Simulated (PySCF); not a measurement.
All values below come from PBE-D3(BJ)/def2-TZVP // B3LYP-D3(BJ)/def2-TZVP run with PySCF 2.14.0. Gas-phase values, no solvent. One relaxed conformer stands for a flexible species; it need not be the lowest. Delta-SCF ions had no search for a lower state. Excitations are Tamm–Dancoff values on a coarser integration grid. The basis has no diffuse functions, so Rydberg states are missing or too high.

Reference species (SMILES): `[SiH2]=CN=[SiH2]` (Si–C–N–Si torsion 180°) (neutral, multiplicity 1).

```json
{
 "vertical ionisation energy (Delta-SCF)": "7.31 eV",
 "HOMO": "-4.79 eV",
 "T1 excitation (TDA)": "1.30 eV",
 "HOMO–LUMO gap": "1.90 eV"
}
```

After one change: the vertical ionisation energy (Delta-SCF) rises by 0.29 eV; the HOMO falls by 0.06 eV; the T1 excitation (TDA) rises by 0.58 eV; the HOMO–LUMO gap rises by 0.49 eV.

Problem. What was changed between the two runs? The new species is one of these.
A) `C1=[SiH][SiH2]N1`
B) `N[SiH]=C=[SiH2]`
C) `N=C1[SiH2][SiH2]1`
D) `[H]/N=[SiH]/[SiH]=C` (C–Si–Si–N torsion 180°)

Solution. A, `C1=[SiH][SiH2]N1`
